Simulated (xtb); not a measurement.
The aim was a calculation of H₂Sb, charge +1, singlet, geometry from GFN2-xTB (a state made from the parent by changing its charge), atoms displaced at random by about 0.06 Å a coordinate with GFN2-xTB run with xtb.

Input for xtb:
```
$ xtb mol.xyz --gfn 2 --chrg 1 --uhf 0 --ohess --alpb benzeene --json

# file mol.xyz
3

Sb    -0.02459585     0.03165429    -0.11036430
H     -1.16472924    -1.18963864     0.01398205
H      1.06721550    -1.24757162    -0.12819119
```

The log (banner, timings and long lists left out):

```
   ID    Z sym.   atoms
    1   51 Sb     1
    2    1 H      2, 3

           -------------------------------------------------
          |                Calculation Setup                |
           -------------------------------------------------

########################################################################
[ERROR] Program stopped due to fatal error
-2- Could not setup defaults
-1- solv_model_loadInternalParam: solvent: 'benzeene' is not parametrized
########################################################################
```

**Question.** Why isn't this the intended calculation, and what should change?

**Answer.** The solvent name is misspelt. The program stops before any SCF cycle: `-1- solv_model_loadInternalParam: solvent: 'benzeene' is not parametrized`. Mend: a solvent from the ALPB list, or none as in the mended run.
```diff
-$ xtb mol.xyz --gfn 2 --chrg 1 --uhf 0 --ohess --alpb benzeene --json
+$ xtb mol.xyz --gfn 2 --chrg 1 --uhf 0 --ohess --json
```
The mended run converges to -2.73724 Eh.
